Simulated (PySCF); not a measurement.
The aim was a calculation of H₄Cl₂Ga₂, singlet, at a GFN2-xTB geometry (such geometries of metal compounds can be far from the true shape) with PySCF with HF/6-31G.

The PySCF input:
```python
from pyscf import gto, scf

mol = gto.M(
    atom='''
Ga    1.628237   -0.000363   -0.006191
Ga   -1.628237    0.000363    0.006191
Cl    0.000328    1.601139   -0.007613
H     2.365932    0.005961    1.355744
H     2.355551   -0.007014   -1.373697
Cl   -0.000328   -1.601139    0.007613
H    -2.355551    0.007014    1.373697
H    -2.365932   -0.005961   -1.355744
''',
    basis='6-31g',
    charge=1,
    spin=0,
    verbose=3,
)

mf = scf.RHF(mol)
mf.kernel()
```

What the program printed (banner, timings and long lists left out):

```
Traceback (most recent call last):
  File "input.py", line 3, in <module>
  File "site-packages/pyscf/gto/mole.py", line 119, in M
  File "site-packages/pyscf/gto/mole.py", line 2604, in build
  File "site-packages/pyscf/gto/mole.py", line 2392, in nelec
RuntimeError: Electron number 99 and spin 0 are not consistent
Note mol.spin = 2S = Nalpha - Nbeta, not 2S+1
```

Problem. Diagnose this run.

Solution. The charge was typed as 1. The run stops with an error: `RuntimeError: Electron number 99 and spin 0 are not consistent`. Mend: charge=0.
```diff
     basis='6-31g',
-    charge=1,
+    charge=0,
     spin=0,
```
The mended run converges to -4767.17836 Eh.
